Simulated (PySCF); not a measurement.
Job file and geometry (Å, from GFN2-xTB) of an NMR shielding run on SMILES c1ccc(-c2cscp2)cc1, C₉H₇PS, PySCF 2.14.0, density-fitted response routines, GIAO PBE0/pcSseg-1 NMR shielding, non-relativistic, gas phase; density fitting, a coarse starting grid and PySCF grid level 2 are the driver's defaults:

```
$ OMP_NUM_THREADS=1 python probes_run.py task.json out

{"job": {"kind": "nmr", "xc": "PBE0", "basis": "pcSseg-1"}, "charge": 0, "multiplicity": 1}
C     -2.933408     0.094020    -0.267929
C     -2.190368     1.261632    -0.214301
C     -0.809611     1.212834    -0.249928
C     -0.148531    -0.011033    -0.343818
C      1.311571    -0.093283    -0.386065
C      2.100090     0.893919    -0.892528
S      3.793776     0.652312    -0.872432
C      3.702427    -0.892324    -0.133205
P      2.171515    -1.529660     0.245734
C     -0.906588    -1.179598    -0.386859
C     -2.286214    -1.127837    -0.351533
H     -4.012038     0.136180    -0.239102
H     -2.690188     2.216547    -0.140187
H     -0.239570     2.127977    -0.185331
H      1.749234     1.809665    -1.334112
H      4.636550    -1.390293     0.057641
H     -0.397954    -2.132321    -0.456534
H     -2.859455    -2.042421    -0.390688
```

**Question.** What does the program print?

**Answer.** 
```
coarse grid: 17368 points
cycle   1  E = -1085.8354278917  dE =  2.156e+00  |g| = 3.927e-01  |ddm| = 4.737e+00
cycle   2  E = -1085.8216410151  dE =  1.379e-02  |g| = 4.547e-01  |ddm| = 1.204e+00
cycle   3  E = -1085.8774020296  dE = -5.576e-02  |g| = 8.976e-02  |ddm| = 6.544e-01
cycle   4  E = -1085.8789823933  dE = -1.580e-03  |g| = 5.003e-02  |ddm| = 1.615e-01
cycle   5  E = -1085.8796215343  dE = -6.391e-04  |g| = 1.455e-02  |ddm| = 7.127e-02
cycle   6  E = -1085.8796730198  dE = -5.149e-05  |g| = 5.357e-03  |ddm| = 2.011e-02
cycle   7  E = -1085.8796803151  dE = -7.295e-06  |g| = 1.683e-03  |ddm| = 7.780e-03
final grid: 162152 points
cycle   8  E = -1085.9487735987  dE = -3.575e-05  |g| = 1.089e-02  |ddm| = 6.108e-02
cycle   9  E = -1085.9487394771  dE =  3.412e-05  |g| = 1.553e-02  |ddm| = 3.211e-02
cycle  10  E = -1085.9488035809  dE = -6.410e-05  |g| = 2.501e-03  |ddm| = 2.173e-02
cycle  11  E = -1085.9488052755  dE = -1.695e-06  |g| = 5.445e-04  |ddm| = 3.417e-03
cycle  12  E = -1085.9488053432  dE = -6.775e-08  |g| = 2.329e-04  |ddm| = 8.258e-04
cycle  13  E = -1085.9488053579  dE = -1.471e-08  |g| = 4.376e-05  |ddm| = 3.283e-04
cycle  14  E = -1085.9488053582  dE = -3.190e-10  |g| = 3.004e-05  |ddm| = 8.644e-05
converged SCF energy = -1085.9488053582

GIAO shielding tensors (ppm)
atom      isotropic    diamagn.    paramagn.     s11        s22        s33       span
  0 C       53.580     253.801    -200.222    -57.177     39.903    178.013    235.189
  1 C       52.200     253.439    -201.239    -59.082     39.073    176.608    235.690
  2 C       56.332     251.384    -195.051    -45.059     45.863    168.193    213.252
  3 C       44.634     254.999    -210.366    -51.494     15.990    169.406    220.901
  4 C       14.091     259.861    -245.770    -63.269    -13.883    119.425    182.693
  5 C       47.927     253.004    -205.077    -38.932     46.475    136.238    175.169
  6 S      167.023    1057.129    -890.106     10.855    192.736    297.479    286.624
  7 C       15.946     269.184    -253.238   -137.639     36.719    148.759    286.398
  8 P       88.344     968.237    -879.893   -201.622    102.857    363.797    565.418
  9 C       51.272     251.826    -200.554    -48.592     41.722    160.686    209.279
 10 C       52.295     252.600    -200.306    -58.130     38.542    176.471    234.601
 11 H       24.098      28.956      -4.858     20.839     24.766     26.690      5.850
 12 H       23.978      29.934      -5.956     20.415     24.411     27.108      6.693
 13 H       23.778      34.046     -10.268     18.721     23.117     29.497     10.775
 14 H       23.502      32.366      -8.865     18.958     24.147     27.400      8.442
 15 H       22.953      30.115      -7.162     21.115     22.466     25.278      4.163
 16 H       23.317      32.253      -8.935     17.745     22.681     29.526     11.781
 17 H       23.963      29.524      -5.561     20.417     24.374     27.099      6.682
```

**Question.** Turn these shieldings into chemical shifts. Referencing at the same level of theory: $^{13}$C (σ = 186.93 ppm) and $^{1}$H (σ = 31.72 ppm) vs TMS; CS2 for $^{33}$S (σ = 503.73 ppm); $^{31}$P (σ = 318.38 ppm) vs H3PO4.

**Answer.** Averaging equivalent atoms: C 4: 172.8; C 7: 171.0; C 3: 142.3; C 5: 139.0; C 1/10: 134.7; C 0: 133.3; C 2/9: 133.1; S 6: 337; P 8: 230.0; H 15: 8.76; H 14: 8.22; H 13/16: 8.17; H 12/17: 7.75; H 11: 7.62 ppm. Experimental scales use liquid or dissolved standards, which lie at an offset from isolated H3PO4.

Size and cost of the density-fitted run: 236 basis functions, roughly 2.6 core-minutes.
